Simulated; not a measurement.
A set of 12 reactions (redistribution), with CCSD(T)/CBS values in kJ/mol:

```tsv
reaction	ΔE
`C[BH][SbH2]` + `OC[SeH]` → `CBC[SeH]` + `[OH][SbH2]`	-100.9
`[SH][Mg][Cl]` + `N[CH2][GeH3]` → `[NH2][Mg][Cl]` + `S[CH2][GeH3]`	36.7
`N[SiH]([AlH2])[SiH3]` + `F[SiH](F)Cl` → `[AlH2][SiH2][SiH3]` + `N[Si](F)(F)Cl`	-52.3
`[AlH2][CH2][SiH2][SeH]` + `CC[SiH3]` → `[SiH3]C[SiH2][SeH]` + `C[CH2][AlH2]`	51.7
`O[Si]([SiH3])(Cl)Cl` + `OB(Cl)O[SiH3]` → `O[Si](Cl)(Cl)O[SiH3]` + `OB([SiH3])Cl`	11.7
`CB(S)CF` + `[CH3][ZnH]` → `CBCF` + `S[CH2][ZnH]`	152.1
`[OH][Al]1[CH2][CH2]1` + `[SiH3]C(Cl)Br` → `[Br][Al]1[CH2][CH2]1` + `OC([SiH3])Cl`	-10.7
`COB(O)O[SiH3]` + `C[CH](C)[SbH2]` → `COB(O)C(C)C` + `[SiH3][O][SbH2]`	89.2
`[OH][Al]([Cl])[Cl]` + `[F][Zn-]1[O]C(C(F)(F)F)=CC(C(F)(F)F)=[O+]1` → `[OH][Al-]1([Cl])[O]C(C(F)(F)F)=CC(C(F)(F)F)=[O+]1` + `[F][Zn][Cl]`	-90.1
`CCOB(F)Cl` + `CB(F)CCl` → `FB(Cl)CCl` + `CCOB(C)F`	-6.3
`F[SiH2][GaH2]` + `CNB(C)[SiH3]` → `CN[SiH2][GaH2]` + `CB(F)[SiH3]`	86.1
`N=C1OB1N` + `[Cl][Cd][Br]` → `N=C1OB1Br` + `[NH2][Cd][Cl]`	190.1
```

Isolated molecules relaxed with PBE0-D4/def2-TZVP; ΔE leaves out vibrations. CBS: MP2 limit from def2 TZ/QZ plus the TZ coupled-cluster correction, frozen cores. This one scheme is used for every species. Functionals use def2-TZVPP. B3LYP here is the variant with VWN-RPA as its local correlation; programs differ in this. def2 core potentials past Kr. For Br, Cd, Ga, Ge, Mg, Sb, Se outer-core shells are correlated without core-valence functions, which leaves a few kJ/mol of doubt a bond. Scalar relativity is left out up to krypton. One conformer a species, not always the lowest. Close contacts that the SMILES don't draw, and that count in the energies: Se···B 2.35 Å in `CBC[SeH]`; Se···Al 2.70 Å in `[AlH2][CH2][SiH2][SeH]`.

Question: Give the mean, mean absolute and largest difference (level minus CCSD(T)/CBS, kJ/mol) for: r2SCAN-D4, PBE0-D4, B3LYP-D4, B2PLYP, PBE, r2SCAN, PBE0, HF/def2-TZVPP, SCS-MP2/def2-TZVPP, CCSD(T)/def2-TZVPP, HF/def2-QZVPP, MP2/def2-QZVPP, HF/CBS(def2), MP2/CBS(def2). (An estimate is asked.)

Answer: the program gave:
```
             level  mean  mean absolute  largest
         r2SCAN-D4  -0.2            4.3    -12.5
           PBE0-D4   1.4            6.0    -14.7
          B3LYP-D4  -0.6            4.2     -8.7
            B2PLYP  -0.6            2.2     -5.1
               PBE   0.2            5.7     13.7
            r2SCAN  -0.1            4.2    -12.8
              PBE0   1.6            6.0    -16.6
     HF/def2-TZVPP   2.1           14.5     54.6
SCS-MP2/def2-TZVPP  -1.1            2.6    -12.1
CCSD(T)/def2-TZVPP  -0.1            2.7     -9.5
     HF/def2-QZVPP   1.4           14.1     54.8
    MP2/def2-QZVPP  -0.5            4.2    -11.3
      HF/CBS(def2)   1.3           14.1     54.8
     MP2/CBS(def2)  -0.2            4.0      8.5
```

The largest T1 diagnostic in the set is 0.016, for `[F][Zn-]1[O]C(C(F)(F)F)=CC(C(F)(F)F)=[O+]1` (customary mark 0.02).

CCSD(T)/CBS is a level of theory with its own doubt, and the functionals carry their triple-zeta basis error, so these figures describe this set and don't rank the functionals.

Wall-clock times of runs on species here (3 to 18 atoms): PBE0-D4/def2-TZVPP single point (48 runs), 0.75 to 8.5 s each on 2 to 11 threads, plus one NVIDIA H100 GPU for 6 of the runs; r2SCAN-D4/def2-TZVPP single point (48 runs), 1.4 to 8 s each on 2 to 11 threads, plus one NVIDIA H100 GPU for 6 of the runs; MP2/def2-QZVPP single point (42 runs), 2.6 to 56 s each on 2 to 10 threads, plus one NVIDIA H100 GPU for 6 of the runs; CCSD(T)/def2-QZVPP single point (2 runs), 5 to 40 s each on one NVIDIA H100 GPU, with 2 threads; CCSD(T)/def2-TZVPP single point (44 runs), 3.5 s to 17 min each on 2 to 10 threads, plus one NVIDIA H100 GPU for 8 of the runs; PBE0-D4/def2-TZVP vibrational analysis (38 runs), 14 s to 4.3 min each on 2 to 11 threads, plus one NVIDIA H100 GPU for 2 of the runs. They ran on various AMD EPYC, Arm Neoverse and Intel Xeon processors (where recorded). Some hosts and some GPUs were shared, and the program was a development build.
